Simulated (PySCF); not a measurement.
Shieldings and the share of exact exchange

Molecule: SMILES CB(BCB)C, C3H11B3.

Geometry:
```csv
atom,x (Å),y (Å),z (Å)
B1,2.623,-0.682,-1.312
C2,1.362,0.191,-1.490
B3,0.819,0.466,-0.034
B4,-0.783,0.229,0.402
C5,-1.846,1.391,0.334
C6,-1.252,-1.196,0.888
H7,2.612,-1.866,-1.569
H8,3.632,-0.197,-0.853
H9,0.603,-0.154,-2.204
H10,1.699,1.226,-1.720
H11,1.626,0.868,0.786
H12,-2.882,1.036,0.211
H13,-1.800,1.866,1.334
H14,-1.639,2.189,-0.395
H15,-1.633,-1.688,-0.030
H16,-0.471,-1.856,1.293
H17,-2.103,-1.158,1.587
```

GIAO shieldings (ppm, equivalent atoms averaged) in PySCF 2.14 on the PBE0-D3(BJ)/def2-SVP geometry, basis pcSseg-1, gas phase, non-relativistic:

| functional | exact exchange (%) | σ(B4) | σ(B3) | σ(B1) | σ(C2) |
| --- | --- | --- | --- | --- | --- |
| BLYP | 0 | -9.1 | -2.3 | 13.1 | 111.2 |
| BP86 | 0 | -5.3 | 1.7 | 17.1 | 114.4 |
| PBE | 0 | -7.2 | -0.2 | 15.3 | 113.6 |
| B3LYP | 20 | -4.4 | 0.7 | 16.9 | 118.8 |
| PBE0 | 25 | -1.0 | 4.0 | 20.5 | 123.3 |
| mPW1PW91 | 25 | -0.2 | 4.8 | 21.2 | 123.6 |
| HF | 100 | 18.9 | 20.4 | 38.2 | 144.3 |

(1) Fit each shielding as a line in the percentage of exact exchange.

(2) What does the line predict for BHandHLYP (50 %), and what does the run give?

Results:

(1) σ(B4) = -7.6 + 0.26 x (rms 1.3 ppm); σ(B3) = -0.9 + 0.21 x (rms 1.5 ppm); σ(B1) = 14.7 + 0.23 x (rms 1.5 ppm); σ(C2) = 113.7 + 0.31 x (rms 1.5 ppm). The functionals also differ in their semilocal parts, which the line can't hold; Hartree–Fock has no correlation at all.

(2) σ(B4): 5.4 predicted, 3.2 computed; σ(B3): 9.6 predicted, 6.4 computed; σ(B1): 26.2 predicted, 23.4 computed; σ(C2): 129.2 predicted, 128.8 computed ppm.

Run times: 8 timed runs behind this (inputs of 17 atoms) took 5.2 to 23 s of wall time each (median 16 s), on one thread (processor not recorded). For example: HF/pcSseg-1 NMR shielding, 5.2 s; mPW1PW91/pcSseg-1 NMR shielding, 12 s; PBE0/pcSseg-1 NMR shielding, 14 s; BLYP/pcSseg-1 NMR shielding, 18 s; PBE/pcSseg-1 NMR shielding, 20 s; BHandHLYP/pcSseg-1 NMR shielding, 23 s. This isn't a like-for-like benchmark.
